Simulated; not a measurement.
Input (SVWN5/def2-TZVPD):

Input:
```yaml
crystal:
  periodic: [false, false, false]
  atoms:
    - {symbol: B, position_ang: [-0.00000000, -0.00000000, -0.19866434]}
    - {symbol: H, position_ang: [0.00000000, 0.00000000, 0.99332168]}
basis:
  gaussian:
    orbitals: def2-TZVPD
hamiltonian:
  xc: {name: SVWN5}
total_charge: -1
magnetization: {spin_polarized: true, initial_magnetization: 1}
```

End of the output:

```
integrals: 0.00 GiB planned
216 factors; their error is unknown
mean field: 0.07 GiB planned
mean field evaluation 1: about -679.6352 eV, gradient 6.2e0 eV
mean field evaluation 2: about -679.5478 eV, gradient 6.5e0 eV
mean field evaluation 4: about -679.9127 eV, gradient 2.3e-1 eV
mean field evaluation 8: about -679.9091 eV, gradient 6.2e-4 eV
mean field evaluation 16: about -679.9091 eV, gradient 2.3e-5 eV
mean field evaluation 32: about -679.9091 eV, gradient 8.7e-6 eV
mean field evaluation 64: about -679.9091 eV, gradient 2.3e-5 eV
mean field -679.90910419 eV, -24.9861987202 hartree, gradient 2.3e-5 eV, S^2 0.754031; 5 other end points of the search recorded, 0 dependent functions left out
reference -679.90914274 eV, -24.9862001366 hartree; 4, 3 occupied and 42, 43 virtual orbitals, 216 factors
Total energy: -679.90914274 eV, -24.9862001366 hartree
```
